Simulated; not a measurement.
Reactions of ClFH$_{6}$O$_{2}$Si$_{3}$ (`F[Si](Cl)(O[SiH3])O[SiH3]`).

Program: an electronic-structure code. Geometries: PBE0-D4/def2-TZVP. ΔE: electronic, gas phase. CCSD(T)/CBS is the MP2 limit (def2-TZVPP, def2-QZVPP) plus CCSD(T) − MP2 in def2-TZVPP, frozen cores. This one scheme is used for every species. Elements past krypton have def2 core potentials. For Ga, In outer-core shells are correlated without core-valence functions, which leaves a few kJ/mol of doubt a bond. Scalar relativity is left out up to krypton. Each species was taken in one conformer, which may not be the lowest.

| reaction | CCSD(T)/CBS(def2) (kJ/mol) |
| --- | --- |
| `F[Si](Cl)(O[SiH3])O[SiH3]` + `[OH][GaH2]` → `[SiH3][O][GaH2]` + `O[Si](F)(Cl)O[SiH3]` | 7 |
| `F[Si](Cl)(O[SiH3])O[SiH3]` + `C[O][Zn][OH]` → `O[Si](F)(Cl)O[SiH3]` + `C[O][Zn][O][SiH3]` | ? |
| `F[Si](Cl)(O[SiH3])O[SiH3]` + H₂ → `[SiH3]O[SiH](Cl)O[SiH3]` + H–F | 130 |
| `F[Si](Cl)(O[SiH3])O[SiH3]` + BH₃ → `B[Si](F)(Cl)O[SiH3]` + `O[SiH3]` | ? |
| `F[Si](Cl)(O[SiH3])O[SiH3]` + H₂O → `O[Si](F)(Cl)O[SiH3]` + `O[SiH3]` | 26 |
| `F[Si](Cl)(O[SiH3])O[SiH3]` + `[OH][InH2]` → `[SiH3][O][InH2]` + `O[Si](F)(Cl)O[SiH3]` | 0 |

(1) Fill in the missing values. (Best estimate.)

Largest T1 diagnostic: 0.017, for `C[O][Zn][OH]`.

Results:

(1) Computed: `F[Si](Cl)(O[SiH3])O[SiH3]` + `C[O][Zn][OH]` → `O[Si](F)(Cl)O[SiH3]` + `C[O][Zn][O][SiH3]`: 0.0 kJ/mol; `F[Si](Cl)(O[SiH3])O[SiH3]` + BH₃ → `B[Si](F)(Cl)O[SiH3]` + `O[SiH3]`: +152.6 kJ/mol.

Wall-clock times of runs on species here (2 to 13 atoms): PBE0-D4/def2-TZVPP single point (15 runs), 0.05 to 11 s each on 2 to 4 threads, plus one NVIDIA H100 GPU for 4 of the runs; PBE0-D4/def2-TZVP vibrational analysis (11 runs), 0.15 s to 1.8 min each on 2 to 4 threads, plus one NVIDIA H100 GPU for one of the runs. They ran on various AMD EPYC and Arm Neoverse processors (where recorded). Some hosts and some GPUs were shared with other jobs. The program was a development build.
